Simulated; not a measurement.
# Appearance energy of a fragment ion: C4H12Sn → [C4H9]+ + SnH3 + e⁻

Species: C4H12Sn `C[C](C)(C)[SnH3]`, singlet; [C4H9]+ `C[C+](C)C`, singlet; SnH3 `[SnH3]`, doublet. 

Shapes, held fixed at every level: PBE0-D4/def2-TZVP. Programs: an electronic-structure code. Electronic energies: no zero-point or thermal term.

| level | kind | ΔE (eV) | less CCSD(T)/def2-SVP | core time (sum over the molecules) |
| --- | --- | --- | --- | --- |
| MP2/def2-TZVPP | perturbation theory | +9.75 | +0.49 | – |
| HF/def2-TZVPP | Hartree–Fock | +7.66 | -1.60 | – |
| SPW92/def2-TZVPP | LDA | +9.51 | +0.25 | 24 s |
| B3LYP-D4/def2-TZVPP | global hybrid | +9.23 | -0.03 | 89 s |
| PBE0-D4/def2-TZVPP | global hybrid | +9.27 | +0.01 | 52 s |
| wB97M-V/def2-TZVPP | range-separated hybrid | +9.26 | 0.00 | 3.3 min |
| CCSD(T)/def2-SVP | coupled cluster or CI | +9.26 | 0.00 | 3.6 min |

The highest level, CCSD(T)/def2-SVP, gives ΔE = +9.26 eV; the levels span +7.66 to +9.75. The column of differences is taken from that level and isn't an error. No measured value is set beside it here. Open shells run unrestricted. For atoms past krypton def2 sets carry core potentials with scalar relativity. Outer-core shells of Sn are correlated, in sets that cover them unevenly. The onset seen in experiment also holds zero-point changes and kinetic shifts. Core time is wall time times threads, on shared x86 and Arm servers, and rough.

Timing: 20 timed runs behind this (inputs of 4 to 17 atoms) needed 0.75 s to 11 min of wall time each (median 7.8 s), on 2 to 4 threads of Arm Neoverse N1 (where recorded). Some hosts were shared with other jobs. The program was a development build.
